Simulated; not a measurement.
Bk I, configuration [Rn] 5f9 7s2.

All-electron calculation, Dirac Kohn-Sham, PBE, spin-unpolarised, spherical densities, finite nucleus; open shells are shared between the two j in proportion to 2j + 1; Fermi nuclear charge, rms radius 5.82 fm (estimated from 0.836 A^(1/3) + 0.57 fm). Program: a radial shooting solver on a logarithmic mesh with Libxc functionals.

Energy parts (hartree):
total: -32199.0822
kinetic: 40598.9132
electron-nucleus: -84192.8826
Hartree: 11923.6145
exchange-correlation: -528.7273

Orbitals (lengths in bohr, moments of r in powers of bohr; <r^-3> diverges for s and p1/2; r(90%) holds 90 % of the orbital's charge):
orbital     occ.  eigenvalue (hartree)      <r>  r(90%)  <r^-3>
1s1/2          2             -4839.842  0.01261  0.0235       -
2s1/2          2             -922.5554  0.05203  0.0827       -
2p1/2          2             -892.4357  0.04177  0.0712       -
2p3/2          4             -708.8329  0.05270  0.0857   42910
3s1/2          2             -236.7673   0.1358   0.201       -
3p1/2          2             -222.7499   0.1271   0.193       -
3p3/2          4             -179.8602   0.1467   0.220   10890
3d3/2          4             -157.6213   0.1260   0.196    1950
3d5/2          6             -149.1927   0.1317   0.203    1452
4s1/2          2             -62.12362   0.2937   0.421       -
4p1/2          2             -55.64624   0.2909   0.422       -
4p3/2          4             -44.16811   0.3287   0.474    2961
4d3/2          4             -33.86862   0.3234   0.478   503.0
4d5/2          6             -31.79802   0.3344   0.494   363.8
4f5/2          6             -18.23276   0.3190   0.491   92.81
4f7/2          8             -17.66941   0.3243   0.499   86.23
5s1/2          2             -14.06565   0.6021   0.849       -
5p1/2          2             -11.44044   0.6220   0.884       -
5p3/2          4              -8.55506   0.7022   0.998   740.3
5d3/2          4              -4.69811   0.7741    1.12   106.5
5d5/2          6              -4.26854   0.8020    1.17   75.65
6s1/2          2              -1.98373    1.333    1.90       -
6p1/2          2              -1.21563    1.492    2.16       -
6p3/2          4              -0.77149    1.769    2.58   105.2
5f5/2    3.85714              -0.15846    1.226    2.00   9.357
7s1/2          2              -0.14507    3.989    5.92       -
5f7/2    5.14286              -0.10506    1.284    2.11   8.311

The highest occupied level is 5f7/2 at -2.859 eV. Summed over all electrons, <r^2> = 92.93 bohr^2, which gives a Langevin (diamagnetic) susceptibility term of -73.6 x 10^-6 cm^3/mol.

Time and hardware: the run behind this took 0.18 s (wall time) on one thread (processor not recorded).
